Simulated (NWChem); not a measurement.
```json
[
 {"": "A", "SMILES": "[SiH3]/C=C\\Cl", "formula": "C2H5ClSi", "geometry optimised at": "PBE0/def2-SVP"},
 {"": "B", "SMILES": "N[Si]Cl", "formula": "SiNH2Cl, singlet", "geometry optimised at": "PBE0/def2-SVP"},
 {"": "C", "SMILES": "[Si@@H]1(Cl)[SiH2]CO1", "formula": "CH5ClOSi2", "geometry optimised at": "B3LYP/6-31G* (spherical d)"},
 {"": "D", "SMILES": "C=C/C=C/C#N", "formula": "C5H5N", "geometry optimised at": "B3LYP/6-31G* (spherical d)"}
]
```

**Question.** Rank by dipole moment, lowest first, as NWChem gives it at LRC-wPBEh/def2-SVP. Flexible species stand in one conformer each, which need not be the lowest.

**Answer.** A (1.37 D), C (2.54 D), B (2.92 D), D (4.55 D)
